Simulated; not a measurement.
**Redistribution: C2H3Br3 + CH2F2 → C2H4Br2 + CHBrF2**

Species: C2H3Br3 (1,1,1-tribromoethane) `CC(Br)(Br)Br`, singlet; CH2F2 (difluoromethane) `FCF`, singlet; C2H4Br2 (1,1-dibromoethane) `CC(Br)Br`, singlet; CHBrF2 (bromodifluoromethane) `FC(F)Br`, singlet. The partners trade Br for H; both sit on C, so the bond types are kept.

Shapes, held fixed at every level: PBE0-D4/def2-TZVP. Programs: an electronic-structure code. The zero-point and thermal change to 298 K, harmonic and unscaled (PBE0-D4/def2-TZVP), is +0.2 kJ/mol.

```tsv
level	kind	ΔH(298 K) (kJ/mol)	less CCSD(T)/def2-TZVPP
SPW92/def2-TZVPP	LDA	-32.2	-11.9
PBE-D4/def2-TZVPP	GGA	-28.7	-8.4
BHLYP-D4/def2-TZVPP	global hybrid	-25.1	-4.8
PBE0-D4/def2-TZVPP	global hybrid	-28.8	-8.5
r2SCAN0-D4/def2-TZVPP	global hybrid	-31.8	-11.5
B2PLYP/def2-TZVPP	double hybrid	-26.2	-5.9
MP2/def2-SVP	perturbation theory	-13.3	+7.0
CCSD(T)/def2-TZVPP	coupled cluster or CI	-20.3	0.0
```

The highest level, CCSD(T)/def2-TZVPP, gives ΔH(298 K) = -20.3 kJ/mol; the levels span -32.2 to -13.3. The column of differences is taken from that level and isn't an error. No measured value is set beside it here. Relativity is left out for Br. Outer-core shells of Br are correlated, in sets that cover them unevenly.

Cost: 36 timed runs behind this (inputs of 5 to 8 atoms) needed 0.25 s to 2.3 min of wall time each (median 3.2 s), on 2 to 4 threads of various AMD EPYC and Arm Neoverse processors (where recorded), plus one NVIDIA H100 GPU for 3 of the runs. Some hosts and some GPUs were shared, so the times are rough. The program was a development build.
